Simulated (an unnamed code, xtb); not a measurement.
System: C4H12W (charge 0, singlet). This is an excited singlet: at this geometry the triplet lies 0.57 eV lower at RI-MP2/CBS(def2-TZVPPD,def2-QZVPPD)+[CCSD(T)-MP2]/def2-TZVPPD. SMILES: [CH3][W]([CH3])([CH3])[CH3]

Atoms: W1, C2, C3, C4, C5, H6, H7, H8, H9, H10, H11, H12, H13, H14, H15, H16, H17. Bonds: W1-C2, W1-C3, W1-C4, W1-C5, C2-H6, C2-H7, C2-H8, C3-H9, C3-H10, C3-H11, C4-H12, C4-H13, C4-H14, C5-H15, C5-H16, C5-H17.

Optimised bond lengths (Å) and angles (degrees) at several levels: GFN-FF with xtb; HF/def2-TZVP with the unnamed code; PBE/def2-TZVP with the unnamed code; r2SCAN/def2-TZVP with the unnamed code; B3LYP-D3(BJ)/def2-TZVP with the unnamed code; PBE0/def2-TZVP with the unnamed code; wB97X-V/def2-TZVP with the unnamed code.

```csv
coordinate,GFN-FF,HF/def2-TZVP,PBE/def2-TZVP,r2SCAN/def2-TZVP,B3LYP-D3(BJ)/def2-TZVP,PBE0/def2-TZVP,wB97X-V/def2-TZVP
W1-C2,2.138,2.131,2.084,2.079,2.096,2.079,2.090
C2-H6,1.089,1.096,1.117,1.110,1.106,(withheld),1.110
C2-H7,1.089,1.088,1.106,1.099,1.096,(withheld),1.098
C2-W1-C3,109.3,113.5,111.2,111.4,112.0,(withheld),112.1
C2-W1-C4,109.8,101.7,106.0,105.7,104.5,(withheld),104.3
W1-C2-H6,111.0,102.0,94.7,94.6,97.3,(withheld),96.7
W1-C2-H7,111.1,115.6,118.2,118.3,117.0,(withheld),117.5
H6-C2-H7,107.9,107.2,107.4,107.4,107.6,107.4,107.3
```

Question: Some entries are withheld; supply them.

Answer: 
- C2-H6, PBE0/def2-TZVP: 1.109
- C2-H7, PBE0/def2-TZVP: 1.097
- C2-W1-C3, PBE0/def2-TZVP: 111.6
- C2-W1-C4, PBE0/def2-TZVP: 105.3
- W1-C2-H6, PBE0/def2-TZVP: 95.4
- W1-C2-H7, PBE0/def2-TZVP: 117.9
